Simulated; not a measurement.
Reactions of CH₈O₂Si₂ (`CO[SiH2][SiH2]O`).

Calculated with an electronic-structure code (gas phase, PBE0-D4/def2-TZVP geometries, no zero-point term in ΔE). CCSD(T)/CBS is the MP2 limit (def2-TZVPP, def2-QZVPP) plus CCSD(T) − MP2 in def2-TZVPP, frozen cores. This one scheme is used for every species. DFT in def2-TZVPP. B3LYP here is the variant with VWN-RPA as its local correlation; programs differ in this. For Ge, Se outer-core shells are correlated without core-valence functions, which leaves a few kJ/mol of doubt a bond. Scalar relativity is left out up to krypton. One conformer a species, not always the lowest.

| reaction | CCSD(T)/CBS(def2) (eV) |
| --- | --- |
| `CO[SiH2][SiH2]O` + ethanol → `CCO[SiH2]OC` + silanol | -1.31 |
| `CO[SiH2][SiH2]O` + `[SiH3]C[Se][SiH3]` → `CO[SiH2]C[SiH3]` + `O[SiH2][Se][SiH3]` | -1.56 |
| `CO[SiH2][SiH2]O` + H₂ → `O[SiH2][SiH3]` + CH₃OH | 0.66 |
| `CO[SiH2][SiH2]O` + `[NH2][GeH3]` → `CO[SiH2][NH][GeH3]` + silanol | ? |
| `CO[SiH2][SiH2]O` + `CSC` → `CO[SiH2]C` + `CS[SiH2]O` | -1.37 |

**Question.** Fill in the missing values. (Estimate.)

**Answer.** The program gave: `CO[SiH2][SiH2]O` + `[NH2][GeH3]` → `CO[SiH2][NH][GeH3]` + silanol: -0.93 eV.

Largest T1 diagnostic: 0.012, for `O[SiH2][SiH3]`.

Wall times of runs on species here: PBE0-D4/def2-TZVP vibrational analysis (11 runs), 0.15 s to 3 min each. They ran on 2 to 4 threads of various AMD EPYC, Arm Neoverse and Intel Xeon processors (where recorded), plus one NVIDIA H100 GPU for one of the runs. Some shared hosts and GPUs; development build.
